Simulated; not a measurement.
Values are calculated unless marked as measured or tabulated.
Correlation energies from several functionals, in hartree. Species: Lr+ [Rn] 5f14 7s2; Xe [Xe]; Ar15+ [He] 2s1. Level of theory: non-relativistic Kohn-Sham, r2SCAN, spin-polarised, spherical densities, point nucleus; meta-GGA in the generalised Kohn-Sham scheme (a radial shooting solver on a logarithmic mesh with Libxc functionals). Every spin shell is full or empty, so the densities are truly spherical. Functionals are evaluated on that one density, not self-consistently.

functional	Lr+	Xe	Ar15+
PW92	-11.049	-5.1786	-0.28587
Chachiyo	-10.939	-5.1112	-0.28254
PBE	-6.6585	-2.9187	-0.058774
PBEsol	-7.4090	-3.2967	-0.077281
LYP	-5.6806	-2.7451	-0.088328
P86	-7.4539	-3.3098	-0.13094
AM05	-10.468	-4.8293	-0.25038
OP (B88)	-5.5958	-2.6663	-0.087186
revTPSS	-6.7042	-2.9562	-0.059134
SCAN	-6.7278	-2.9039	-0.060795
r2SCAN	-6.7312	-2.9218	-0.060925
B95	-8.3360	-3.5543	-0.10232
Tao-Mo	-6.5401	-2.8200	-0.041439

Timing: 3 timed runs behind this took 0.18 to 0.68 s of wall time each, on one thread (processor not recorded).
